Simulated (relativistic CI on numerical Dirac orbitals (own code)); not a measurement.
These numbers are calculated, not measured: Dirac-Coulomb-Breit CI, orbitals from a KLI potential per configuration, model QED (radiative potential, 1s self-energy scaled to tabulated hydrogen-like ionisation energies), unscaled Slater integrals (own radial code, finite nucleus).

Configurations in the expansion (outside the closed core [Ne]): 3s²3p⁶3d, 3s²3p⁵3d², 3s3p⁶3d², 3s²3p⁶4s, 3s²3p⁶4p, 3s²3p⁶4d, 3s²3p⁵3d4s, 3s²3p⁶4f, 3s²3p⁵3d4p, 3s²3p⁵3d4d, 3s²3p⁵3d4f, 3s3p⁶3d4s, 3s²3p⁶5s, 3s²3p⁶5p, 3s3p⁶3d4p, 3s²3p⁶5d, 3s²3p⁶5f, 3p⁶3d²4p, 3s²3p⁶5g, 3s3p⁶3d4d, 3p⁶3d³, 3p⁵3d⁴, 3p⁵3d³4s, 3p⁶3d²4s, 3p⁵3d²4s², 3p⁶3d²4d, 3p⁵3d³4d, 3p⁵3d²4s4d. Double excitations out of closed p, d and f shells are left out; levels of such configurations are missing from the list, as are those of other unlisted configurations, and high levels can miss mixing partners. These lack a partner that the ground configuration has and come out too high: 3s²3p⁵3d4p, 3s²3p⁵3d4f.

At this charge energies of transitions that change n are usually good to better than 1 %, and those within a shell (Δn = 0) to a few per cent.

Outline of the computed level scheme of Rf LXXXVI. Lowest level of each configuration: 3s²3p⁶3d ²D3/2 at 0.00 eV; 3s²3p⁵3d² ⁴D°3/2 at 400.36 eV; 3s3p⁶3d² ⁴F3/2 at 2708.60 eV.

Some strong electric-dipole decays among the lowest 45 levels: 3s3p⁶3d² ⁴P1/2 → 3s²3p⁵3d² ²P°3/2 (1.1e+14 s⁻¹); 3s²3p⁵3d² ²D°3/2 → 3s²3p⁶3d ²D3/2 (1.1e+14 s⁻¹); 3s3p⁶3d² ⁴F5/2 → 3s²3p⁵3d² ²G°7/2 (8.2e+13 s⁻¹); 3s²3p⁵3d² ²P°3/2 → 3s²3p⁶3d ²D5/2 (7.4e+13 s⁻¹); 3s²3p⁵3d² ²D°5/2 → 3s²3p⁶3d ²D5/2 (7.2e+13 s⁻¹); 3s²3p⁵3d² ²F°7/2 → 3s²3p⁶3d ²D5/2 (6.9e+13 s⁻¹); 3s²3p⁵3d² ²P°1/2 → 3s²3p⁶3d ²D3/2 (5.6e+13 s⁻¹); 3s3p⁶3d² ⁴F3/2 → 3s²3p⁵3d² ⁴D°3/2 (4.5e+13 s⁻¹).

LS names give the leading component of a level, which can be under half, so a name can repeat, a term be missing and a line seem to break the LS rules.

The calculation behind this took 3.2 s (wall time) on one thread of Intel Xeon Platinum 8375C (Ice Lake). The host was shared with other jobs, which can slow a run.
